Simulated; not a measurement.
BFH4O (SMILES BF.O) moved off its minimum; all values from the program, cores frozen in correlated methods.
(charge 0, multiplicity 1)
```xyz
7

B     -0.7025     0.2898     0.1622
H     -0.8526     0.5324     1.3867
H     -1.5749    -0.0716    -0.6769
F      0.3254     1.0936    -0.5081
O      0.2892    -1.0275     0.2034
H      1.1775    -0.9135     1.0166
H      0.7157    -1.4164    -0.6693
```

Q: Give the forces (eV/Å), the total energy and the dipole at CCSD(T)/cc-pVTZ.

A: 
| atom | Fx | Fy | Fz |
|---|---|---|---|
| B1 | 1.910 | 0.712 | -1.585 |
| H2 | -0.156 | -0.177 | -1.248 |
| H3 | 0.523 | 0.394 | 1.212 |
| F4 | -1.736 | 0.276 | 0.861 |
| O5 | 4.739 | -2.393 | 2.288 |
| H6 | -4.103 | -0.429 | -4.147 |
| H7 | -1.177 | 1.618 | 2.619 |
Energy -202.0478 hartree, dipole 4.59 D.
